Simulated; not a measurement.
All-electron atom: Es+ in [Xe] 4f14 5d10 5f11.25 6s1.75 6p6 7s1 (fractional occupations, a model configuration).

Method: Dirac Kohn-Sham, OLYP, spin-unpolarised, spherical densities, finite nucleus; open shells are shared between the two j in proportion to 2j + 1; Fermi nuclear charge, rms radius 5.85 fm (estimated from 0.836 A^(1/3) + 0.57 fm); computed with a radial shooting solver on a logarithmic mesh with Libxc functionals.

Energy parts (eV):
part                       energy
total                  -924626.48
kinetic                1181532.72
electron-nucleus      -2431884.48
Hartree                 340982.76
exchange-correlation    -15257.48

Orbitals (lengths in bohr, moments of r in powers of bohr; r(max) is where P^2 peaks):
orbital     occ.  eigenvalue (eV)   <1/r>      <r^2>    r(max)
1s1/2          2        -138580.9   140.5  0.0002116  0.007068
2s1/2          2        -26647.38   36.18   0.003076   0.04326
2p1/2          2        -25801.04   36.23   0.002077   0.03013
2p3/2          4        -20253.61   24.82   0.003233   0.04002
3s1/2          2        -6886.719   13.04    0.01996    0.1226
3p1/2          2        -6491.270   12.97    0.01776    0.1129
3p3/2          4        -5188.301   9.941    0.02378    0.1323
3d3/2          4        -4564.166   9.848    0.01767    0.1011
3d5/2          6        -4311.548   9.287    0.01925    0.1061
4s1/2          2        -1831.034   5.600    0.09113    0.2719
4p1/2          2        -1646.994   5.497    0.08991    0.2670
4p3/2          4        -1294.587   4.457     0.1158    0.3039
4d3/2          4        -1003.166   4.285     0.1129    0.2905
4d5/2          6        -940.1648   4.087     0.1208    0.3007
4f5/2          6        -555.7510   3.847     0.1098    0.2512
4f7/2          8        -538.3433   3.773     0.1135    0.2556
5s1/2          2        -423.0591   2.539     0.3742    0.5541
5p1/2          2        -347.3075   2.429     0.3992    0.5655
5p3/2          4        -256.7479   2.030     0.5150    0.6393
5d3/2          4        -145.6942   1.810     0.6261    0.6779
5d5/2          6        -132.2625   1.731     0.6744    0.7012
5f5/2    4.82143         -12.1687   1.196      1.582    0.8391
5f7/2    6.42857         -10.3714   1.155      1.730    0.8572
6s1/2       1.75         -64.4623   1.052      1.832     1.166
6p1/2          2         -42.0772  0.9321      2.293     1.264
6p3/2          4         -28.2074  0.7575      3.276     1.482
7s1/2          1          -9.0687  0.3478      14.74     3.084

The highest occupied level is 7s1/2 at -9.069 eV. Summed over all electrons, <r^2> = 68.49 bohr^2, which gives a Langevin (diamagnetic) susceptibility term of -54.2 x 10^-6 cm^3/mol. The electron density at the nucleus is 1.121e+07 e/bohr^3. The density falls to 0.001 e/bohr^3 at r = 4.39 bohr.

Run on one thread of a shared host, so times are rough (Arm Neoverse V2): 0.19 s of CPU time, 0.19 s wall, 16 iterations on 2398 mesh points.
